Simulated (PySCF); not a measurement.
# How methods differ on the ionisation energy of Po

Po [Xe] 4f14 5d10 6s2 6p4 (3P) → Po+ [Xe] 4f14 5d10 6s2 6p3 (4S), as a difference of total energies. Calculation: PySCF 2.14, in aug-cc-pVDZ-PP with ECP60MDF; a scalar-relativistic core potential. Correlated levels: valence: 5s2 5p6 5d10 frozen. The calculations carry no spin-orbit coupling.

```tsv
method	ionisation energy (eV)
UHF	7.237
MP2 (valence)	7.670
SCS-MP2 (valence)	7.683
CCSD (valence)	7.726
CCSD(T) (valence)	7.740
CCSDT (valence)	7.743
```

**Question.** How much does correlation contribute at CCSD(T) (valence)?

**Answer.** 7.740 − (7.237) = 0.503 eV, measured against UHF.

Spin-orbit coupling is strong in these open shells (close to jj coupling). The scalar numbers leave it out and a first-order estimate fails, so it can dominate the gap to the real levels.

Errors of the correlated levels include the incompleteness of this basis and the frozen core.

For comparison: 8.418 eV (measured; NIST Atomic Spectra Database, ionization energies).
